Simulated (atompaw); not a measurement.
# Plane-wave convergence, PAW (atompaw) potential for Ni

nickel (Ni), PAW, made with atompaw 4.2.0.5 (PBE, scalar-relativistic). Core [Ne] 3s2, reference 3p6 3d8 4s2 4p0. Waves: 4s (bound): rc 1.70 bohr; 4s channel at 2.6 Ry: rc 1.70 bohr; 3p (bound): rc 1.30 bohr; 4p (bound, empty): rc 1.70 bohr; 3d (bound): rc 1.40 bohr; 3d channel at 4.7 Ry: rc 1.40 bohr. Local part: troulliermartins scheme with l = 3 at -0.5 Ry, radius 1.40 bohr. Core correction: smooth core density matched at 1.60 bohr. Augmentation charge: gaussian compensation charge, radius 1.50 bohr; PAW radius 1.70 bohr; waves and projectors: custom rrkj gramschmidtortho.

The pseudo-atom Hamiltonian at the reference potential is diagonalised in spherical Bessel functions j_l(qr) that vanish at 20 bohr, with q² up to the cutoff. All-electron valence levels (Ry): 4s -0.4148, 3p -5.2469, 4p -0.0900, 3d -0.6522.

How do the lowest levels (Ry) of each channel move with the cutoff, and are there ghosts?

```tsv
cutoff (Ry)	s #1	s #2	s #3	p #1	p #2	d #1	d #2	f #1	f #2	Σ f·Δε (mRy)
8	-1.9635	-0.3796	0.0069	-2.8379	-0.0657	0.0622	0.1456	0.1128	0.2389	20240.1
12	-4.2134	-0.4134	0.0042	-4.0738	-0.0854	0.0621	0.1454	0.1128	0.2389	12757.2
18	-5.6783	-0.4145	0.0041	-4.4779	-0.0897	0.0621	0.1449	0.1128	0.2389	10329.1
25	-6.2217	-0.4147	0.0041	-4.7769	-0.0900	0.0615	0.1417	0.1128	0.2389	8530.9
35	-6.5973	-0.4148	0.0041	-5.1951	-0.0900	-0.4669	0.0638	0.1128	0.2389	1793.4
50	-6.7189	-0.4148	0.0041	-5.2456	-0.0900	-0.6503	0.0635	0.1128	0.2389	23.5
60	-6.7248	-0.4148	0.0041	-5.2458	-0.0900	-0.6513	0.0635	0.1128	0.2389	14.8
80	-6.7253	-0.4148	0.0041	-5.2467	-0.0900	-0.6519	0.0635	0.1128	0.2389	4.4
100	-6.7255	-0.4148	0.0041	-5.2468	-0.0900	-0.6522	0.0635	0.1128	0.2389	1.3
120	-6.7258	-0.4148	0.0041	-5.2469	-0.0900	-0.6522	0.0635	0.1128	0.2389	0.8
160	-6.7260	-0.4148	0.0041	-5.2469	-0.0900	-0.6523	0.0635	0.1128	0.2389	0.3
400	-6.7260	-0.4148	0.0041	-5.2469	-0.0900	-0.6523	0.0635	0.1128	0.2389	0.0
```

Result: ghost state, extra bound levels that the all-electron valence spectrum of the same l lacks: s at -91.5 eV (a true bound ghost makes a file unfit for plane-wave use); 10 mRy is reached at 70 Ry and 1 mRy at 120 Ry.

The atompaw run behind this took 7.3 s on one thread (processor not recorded).
